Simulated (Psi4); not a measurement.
H4Al2F4N2, singlet, geometry from GFN2-xTB (such geometries of metal compounds can be far from the true shape); B3LYP5/STO-3G (Psi4).

The Psi4 input:
```
memory 2 GB

molecule mol {
0 1
Al    1.339603   -0.037544   -0.022902
Al   -1.339603    0.037544    0.022902
N     0.038978    1.403019   -0.020033
H     0.041657    2.001721   -0.844829
H     0.070192    2.024234    0.787344
F     2.126853   -0.038813    1.419935
F     2.075949   -0.078974   -1.491787
N    -0.038978   -1.403019    0.020033
H    -0.070192   -2.024234   -0.787344
H    -0.041657   -2.001721    0.844829
F    -2.075949    0.078974    1.491787
F    -2.126853    0.038813   -1.419935
}

set {
  basis sto-3g
  reference rks
  scf_type pk
  puream true
  d_convergence 1e-8
  dft_radial_points 99
  dft_spherical_points 590
}

energy('b3lyp5')
print_variables()
```

Problem. What does Psi4 print? Leave out banner, timings and long lists.

Solution. 
```
   => Loading Basis Set <=

    Name: STO-3G
    Role: ORBITAL
    Keyword: BASIS

         ---------------------------------------------------------
                                   SCF
               by Justin Turney, Rob Parrish, Andy Simmonett
                          and Daniel G. A. Smith
                              RKS Reference
         ---------------------------------------------------------

  ==> Geometry <==

    Molecular point group: ci
    Full point group: Ci

    Geometry (in Angstrom), charge = 0, multiplicity = 1:

       Center              X                  Y                   Z               Mass
    ------------   -----------------  -----------------  -----------------  -----------------
         AL           1.339603000000    -0.037544000000    -0.022902000000    26.981538530000
         AL          -1.339603000000     0.037544000000     0.022902000000    26.981538530000
         N            0.038978000000     1.403019000000    -0.020033000000    14.003074004430
         H            0.041657000000     2.001721000000    -0.844829000000     1.007825032230
         H            0.070192000000     2.024234000000     0.787344000000     1.007825032230
         F            2.126853000000    -0.038813000000     1.419935000000    18.998403162730
         F            2.075949000000    -0.078974000000    -1.491787000000    18.998403162730
         N           -0.038978000000    -1.403019000000     0.020033000000    14.003074004430
         H           -0.070192000000    -2.024234000000    -0.787344000000     1.007825032230
         H           -0.041657000000    -2.001721000000     0.844829000000     1.007825032230
         F           -2.075949000000     0.078974000000     1.491787000000    18.998403162730
         F           -2.126853000000     0.038813000000    -1.419935000000    18.998403162730

  Running in ci symmetry.

  Rotational constants: A =      0.07162  B =      0.03342  C =      0.02825 [cm^-1]
  Rotational constants: A =   2147.16109  B =   1001.90561  C =    846.92717 [MHz]
  Nuclear repulsion =  581.328269316695810

  Charge       = 0
  Multiplicity = 1
  Electrons    = 80
  Nalpha       = 40
  Nbeta        = 40

  ==> Algorithm <==

  SCF Algorithm Type is PK.
  DIIS enabled.
  MOM disabled.
  Fractional occupation disabled.
  Guess Type is SAD.
  Energy threshold   = 1.00e-06
  Density threshold  = 1.00e-08
  Integral threshold = 1.00e-12

  ==> Primary Basis <==

  Basis Set: STO-3G
    Blend: STO-3G
[...]
   @RKS iter   4:  -983.05746435142396   -3.25929e-03   4.16113e-04 DIIS/ADIIS
   @RKS iter   5:  -983.05761347151906   -1.49120e-04   1.52554e-05 DIIS
   @RKS iter   6:  -983.05761373767814   -2.66159e-07   1.46292e-06 DIIS
   @RKS iter   7:  -983.05761373986843   -2.19029e-09   2.11705e-07 DIIS
   @RKS iter   8:  -983.05761373991857   -5.01359e-11   1.16398e-08 DIIS
   @RKS iter   9:  -983.05761373991822    3.41061e-13   6.11483e-10 DIIS
  Energy and wave function converged.

  ==> Post-Iterations <==

   Electrons on quadrature grid:
      Ntotal   =   80.0000031284 ; deviation = 3.128e-06

    Orbital Energies [Eh]
    ---------------------

    Doubly Occupied:

[...]
      20Ag    -0.114583

    Virtual:

[...]
    Final Occupation by Irrep:
             Ag    Au
    DOCC [    20,   20 ]
    NA   [    20,   20 ]
    NB   [    20,   20 ]

  @RKS Final Energy:  -983.05761373991822

   => Energetics <=

    Nuclear Repulsion Energy =            581.3282693166958097
    One-Electron Energy =               -2538.8151176771661994
    Two-Electron Energy =                1051.2576830212085497
    DFT Exchange-Correlation Energy =     -76.8284484006564128
    Empirical Dispersion Energy =           0.0000000000000000
    VV10 Nonlocal Energy =                  0.0000000000000000
    Total Energy =                       -983.0576137399183381

Computation Completed

Properties will be evaluated at   0.000000,   0.000000,   0.000000 [a0]

Properties computed using the SCF density matrix

 Multipole Moments:

 ------------------------------------------------------------------------------------
     Multipole            Electronic (a.u.)      Nuclear  (a.u.)        Total (a.u.)
 ------------------------------------------------------------------------------------

 L = 1.  Multiply by 2.5417464519 to convert [e a0] to [Debye]
 Dipole X            :          0.0000000           -0.0000000           -0.0000000
 Dipole Y            :          0.0000000            0.0000000            0.0000000
 Dipole Z            :          0.0000000            0.0000000            0.0000000
 Magnitude           :                                                    0.0000000

 ------------------------------------------------------------------------------------

  Variable Map:
  ----------------------------------------------------------------------------
[...]
  Array Variable Map:
  ----------------------------------------------------------------------------
[...]
[...]
```
